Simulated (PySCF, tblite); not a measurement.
## Zn2+ and 6 × hydrogen fluoride

A gas-phase complex of Zn2+ and 6 × hydrogen fluoride; charge +2, singlet. The structure comes from a short search (6 tight-binding starts) and was relaxed by PBE0-D3(BJ)/def2-SVPD; another way of binding may lie lower. No frequency run checks that it is a minimum.

Parts: 1 = Zn2+ ([Zn+2]), atoms 1, charge +2; 2 = hydrogen fluoride (F), atoms 2–3; 3 = hydrogen fluoride (F), atoms 4–5; 4 = hydrogen fluoride (F), atoms 6–7; 5 = hydrogen fluoride (F), atoms 8–9; 6 = hydrogen fluoride (F), atoms 10–11; 7 = hydrogen fluoride (F), atoms 12–13.

```
atom  part   x (Å)   y (Å)   z (Å)
 Zn1     1  -2.226  -0.330  -0.332
  F2     2  -1.469   1.579  -0.548
  H3     2  -0.725   2.099  -0.319
  F4     3  -0.715  -0.979  -1.577
  H5     3  -0.246  -1.734  -1.872
  F6     4  -3.498   0.134  -1.894
  H7     4  -3.526   0.370  -2.800
  F8     5  -2.925  -2.276  -0.291
  H9     5  -3.645  -2.830  -0.064
 F10     6  -3.708   0.275   0.980
 H11     6  -4.429   0.867   1.065
 F12     7  -0.970  -0.647   1.281
 H13     7  -0.912  -0.912   2.178
```

```json
{"contact": "Zn1···F4", "kind (by geometry)": "coordination", "distance (Å)": "2.063", "angle (°)": "-"}
{"contact": "Zn1···F2", "kind (by geometry)": "coordination", "distance (Å)": "2.065", "angle (°)": "-"}
{"contact": "Zn1···F6", "kind (by geometry)": "coordination", "distance (Å)": "2.067", "angle (°)": "-"}
{"contact": "Zn1···F8", "kind (by geometry)": "coordination", "distance (Å)": "2.068", "angle (°)": "-"}
{"contact": "Zn1···F12", "kind (by geometry)": "coordination", "distance (Å)": "2.069", "angle (°)": "-"}
{"contact": "Zn1···F10", "kind (by geometry)": "coordination", "distance (Å)": "2.069", "angle (°)": "-"}
```

Interaction energies are complex less parts, with the parts frozen as they stand in it; counterpoise-corrected, in kcal/mol (PySCF).

(1) Give the interaction energy at each level run.

(2) What holds them together? Decompose the wB97M-D3(BJ)/def2-SVPD energy: frozen parts, their antisymmetrised product, then relaxation.

The parts were also relaxed and run alone, at the levels used for the complex: shieldings by PBE0/pcSseg-1; core levels by delta-SCF with SCAN, pcX-2 on the ionised atom and pcseg-1 elsewhere, spin-free X2C.

Values alone: shielding of Zn1 (ppm): 2507.0; shielding of F4 (ppm): 410.5; shielding of F2 (ppm): 410.5; F2 1s core level (eV): 694.12; F4 1s core level (eV): 694.12; F6 1s core level (eV): 694.12.

(3) How do these values change when the complex forms?

## Answers

(1) 
| level | interaction | superposition error removed |
| --- | --- | --- |
| wB97M-D3(BJ)/def2-SVPD | -247.72 | -10.54 |
| PBE0-D3(BJ)/def2-SVPD | -251.38 | -9.74 |

(2) electrostatic -206.7, Pauli repulsion +72.7, orbital relaxation -119.2, dispersion correction -5.1 kcal/mol, which sum to the value before the counterpoise correction; the Pauli term holds the exchange-correlation of the frozen density too. Of the attraction, 62 % is electrostatic, 36 % is orbital relaxation, 2 % is dispersion correction.

(3) 
```csv
property,alone,in the complex,change
shielding of Zn1 (ppm),2507.0,2048.3,-458.7
shielding of F4 (ppm),410.5,421.5,+11.0
shielding of F2 (ppm),410.5,419.8,+9.3
F2 1s core level (eV),694.12,704.09,+9.97
F4 1s core level (eV),694.12,704.11,+10.00
F6 1s core level (eV),694.12,704.12,+10.00
```

Multiply charged ions in the gas phase bind far more strongly than in solution.

The 4 runs behind this took 4 min in all, one thread each of Arm Neoverse V2 on a shared host, launched as `OMP_NUM_THREADS=1 python cluster_run.py task.json out`.
